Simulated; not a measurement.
Gas-phase electronic energies from the program, PBE0-D4/def2-TZVP geometries. CCSD(T)/CBS is the MP2 limit (def2-TZVPP, def2-QZVPP) plus CCSD(T) − MP2 in def2-TZVPP, frozen cores. This one scheme is used for every species. DFT in def2-TZVPP. Each species was taken in one conformer, which may not be the lowest.

`OB[SiH3]` + `NCS` → `[SiH3]NCS` + `BO`  (cleavage of the Si–B bond)

| species | ωB97M-V energy (Eh) |
| --- | --- |
| `OB[SiH3]` | -392.57372 |
| `NCS` | -494.02668 |
| `[SiH3]NCS` | -784.72219 |
| `BO` | -101.90653 |

(1) Work out ΔE.

Largest T1 diagnostic among the species: 0.014.

Results:

(1) ΔE = (-784.72219) + (-101.90653) − (-392.57372) − (-494.02668) = -0.02832 Eh = -17.8 kcal/mol. CCSD(T)/CBS gives -17.4 kcal/mol.

From PBE to PBE0 (25 % exact exchange), in def2-TZVPP and without D4, ΔE moves by −1.3 kcal/mol. The D4 term adds −1.5 kcal/mol with B3LYP and −0.8 kcal/mol with PBE0; it sums over pairs of atoms, weighted by their polarisabilities, and B3LYP, whose exchange is more repulsive, gets the larger term.

B3LYP here is the variant with VWN-RPA as its local correlation; programs differ in this.

Wall-clock times of runs on species here (5 to 11 atoms): PBE0-D4/def2-TZVPP single point (4 runs), 0.65 to 2.4 s each on 2 to 4 threads; PBE0-D4/def2-TZVP vibrational analysis (3 runs), 13 to 57 s each on 2 threads. They ran on Arm Neoverse V1 or Arm Neoverse V2 (where recorded). Some hosts were shared, and the program was a development build.
